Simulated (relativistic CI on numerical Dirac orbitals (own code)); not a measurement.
Calculated levels, Fr X

Calculated at this level of theory: Dirac-Coulomb-Breit CI, orbitals from a KLI potential per configuration, model QED, unscaled Slater integrals (own radial code, finite nucleus).

CI space (outside the closed core [Kr] 4d10 4f14 5s2): 5p6 5d10, 5p6 5d9 6s, 5p6 5d9 5f, 5p6 5d9 6p, 5p6 5d9 5g, 5p6 5d9 6d, 5p5 5d10 5f, 5p6 5d9 7s, 5p6 5d9 7p, 5p6 5d9 6f. Double excitations out of closed p, d and f shells are left out; levels of such configurations are missing from the list, as are those of other unlisted configurations, and high levels can miss mixing partners.

| No. | Configuration | Term | J | E (eV) | % | Next component (%) | Lifetime (s) |
| --- | --- | --- | --- | --- | --- | --- | --- |
| 1 | 5p6 5d10 | 1S | 0 | 0.0000 | 100 |  |  |
| 2 | 5p6 5d9 6s | 3D | 3 | 41.4427 | 100 |  |  |
| 3 | 5p6 5d9 6s | 3D | 2 | 42.2038 | 53 | 47 1D | 7.38e-06 |
| 4 | 5p6 5d9 6s | 3D | 1 | 46.6227 | 100 |  | 1.03e-03 |
| 5 | 5p6 5d9 6s | 1D | 2 | 47.2405 | 53 | 47 3D | 4.22e-06 |
| 6 | 5p6 5d9 6p | 3P° | 2 | 58.4748 | 61 | 27 3D° | 2.31e-10 |
| 7 | 5p6 5d9 6p | 3F° | 3 | 58.9019 | 49 | 33 1F° | 2.29e-10 |
| 8 | 5p6 5d9 6p | 3F° | 2 | 63.7120 | 82 | 11 1D° | 2.24e-10 |
| 9 | 5p6 5d9 6p | 3D° | 1 | 64.5274 | 46 | 36 3P° | 5.29e-11 |
| 10 | 5p6 5d9 6p | 3F° | 4 | 66.6790 | 100 |  | 7.07e-11 |
| 11 | 5p6 5d9 6p | 1D° | 2 | 67.3610 | 56 | 30 3P° | 7.26e-11 |
| 12 | 5p6 5d9 6p | 1P° | 1 | 67.4647 | 70 | 29 3P° | 1.34e-11 |
| 13 | 5p6 5d9 6p | 3D° | 3 | 67.9964 | 73 | 26 1F° | 6.52e-11 |
| 14 | 5p6 5d9 6p | 3P° | 0 | 71.0033 | 98 | 2 5p6 5d9 5f 3P° | 7.80e-11 |
| 15 | 5p6 5d9 6p | 3F° | 3 | 72.2673 | 50 | 40 1F° | 7.18e-11 |
| 16 | 5p6 5d9 6p | 3D° | 1 | 72.3772 | 54 | 34 3P° | 3.67e-11 |
| 17 | 5p6 5d9 6p | 3D° | 2 | 73.0078 | 56 | 24 1D° | 6.59e-11 |
| 18 | 5p6 5d9 5f | 3P° | 0 | 75.0277 | 98 | 2 5p6 5d9 6p 3P° | 2.35e-09 |
| 19 | 5p6 5d9 5f | 3P° | 1 | 75.6173 | 90 | 9 3D° | 9.00e-10 |
| 20 | 5p6 5d9 5f | 3P° | 2 | 76.7068 | 68 | 23 3D° | 1.15e-08 |
| 21 | 5p6 5d9 5f | 3H° | 6 | 77.2196 | 100 |  | 1.27e-03 |
| 22 | 5p6 5d9 5f | 3H° | 5 | 77.4750 | 63 | 35 1H° | 9.73e-05 |
| 23 | 5p6 5d9 5f | 1D° | 2 | 78.3160 | 40 | 38 3F° | 1.26e-08 |
| 24 | 5p6 5d9 5f | 3F° | 3 | 78.4120 | 51 | 44 3D° | 1.03e-08 |
| 25 | 5p6 5d9 5f | 3F° | 4 | 78.7575 | 57 | 33 3G° | 1.32e-08 |
| 26 | 5p6 5d9 5f | 1G° | 4 | 79.0104 | 44 | 25 3F° | 2.86e-08 |
| 27 | 5p6 5d9 5f | 3G° | 5 | 79.4979 | 75 | 21 1H° | 6.63e-04 |
| 28 | 5p6 5d9 5f | 1F° | 3 | 80.0278 | 38 | 29 3D° | 4.21e-08 |
| 29 | 5p6 5d9 5f | 3D° | 1 | 80.5228 | 90 | 9 3P° | 4.42e-11 |
| 30 | 5p6 5d9 5f | 3D° | 2 | 82.2228 | 36 | 33 1D° | 1.86e-08 |

Energies count from the lowest computed level; ° marks odd parity; lifetimes are radiative, by E1, M1, E2, M2, E3 decay to levels of this space only; some are left blank where a channel outside the calculation adds to the decay or the decay crosses a small, uncertain gap.

The mean weight of the leading LS term, summed over parents, in these 30 levels is 68 %, and that of the leading jj configuration (from the same eigenvectors) 88 %, so jj coupling describes them better and the LS labels are nominal.

At this charge transitions that keep the count of f electrons are usually good to a few per cent. Levels and lines within the n = 5 or 6 shells can be off by up to 10 % or somewhat more, and those that change n by about 2 %, since core polarisation is missing. Levels that differ in their count of f electrons can be misplaced by several ten thousand cm⁻¹, since the correlation energy of f electrons is missing or only estimated; rates across such gaps can be off by orders of magnitude.

LS names give the leading component of a level, which can be under half, so a name can repeat, a term be missing and a line seem to break the LS rules.

The run behind this took 1.3 s on one thread of Arm Neoverse V1. The host was shared with other jobs, which can slow a run.
